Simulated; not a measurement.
Results of a calculation; reference values are marked as such.
The mendelevium ion Md3+, configuration [Rn] 5f12 (the NIST ground configuration). Code: a radial shooting solver on a logarithmic mesh with Libxc functionals. Model: Dirac Kohn-Sham, LDA (Slater exchange, Perdew-Wang correlation), spin-unpolarised, spherical densities, finite nucleus; open shells fill j = l - 1/2 first; Fermi nuclear charge, rms radius 5.89 fm (estimated from 0.836 A^(1/3) + 0.57 fm).

Normalised radial functions P(r) = r R(r) (large component), r in bohr:

r,5d3/2,6p3/2,5f5/2
0.0025,0.0010,0.0089,0.0000
0.003334,0.0018,0.0145,0.0000
0.004483,0.0036,0.0237,0.0000
0.006027,0.0070,0.0378,0.0001
0.008039,0.0136,0.0580,0.0001
0.01081,0.0266,0.0864,0.0004
0.01453,0.0515,0.1213,0.0011
0.01938,0.0951,0.1557,0.0029
0.02606,0.1707,0.1765,0.0077
0.03503,0.2855,0.1580,0.0193
0.04672,0.4264,0.0781,0.0451
0.06282,0.5513,-0.0665,0.0998
0.08446,0.5459,-0.2095,0.1995
0.1126,0.2912,-0.2228,0.3440
0.1514,-0.2315,-0.0211,0.5043
0.2036,-0.7258,0.2658,0.5716
0.2716,-0.7014,0.2990,0.4148
0.3651,0.0393,-0.0709,-0.0251
0.4909,1.0011,-0.4612,-0.5971
0.6547,1.3928,-0.3273,-0.9952
0.8803,1.0634,0.3010,-1.0533
1.184,0.5015,0.8407,-0.8288
1.579,0.1523,0.9052,-0.5269
2.122,0.0260,0.6045,-0.2670
2.853,0.0022,0.2562,-0.1038
3.806,0.0001,0.0665,-0.0290
5.117,0.0000,0.0085,-0.0047

5d3/2: eigenvalue -181.18 eV, 2 radial nodes at r = 0.134, 0.361 bohr, <r> = 0.713 bohr, 90 % of the charge inside 1.03 bohr. 6p3/2: eigenvalue -50.355 eV, 4 radial nodes at r = 0.0554, 0.155, 0.350, 0.774 bohr, <r> = 1.60 bohr, 90 % of the charge inside 2.31 bohr. 5f5/2: eigenvalue -36.896 eV, 1 radial node at r = 0.360 bohr, <r> = 1.02 bohr, 90 % of the charge inside 1.62 bohr.

The calculation behind this needed 0.21 s (wall time) on one thread (processor not recorded).
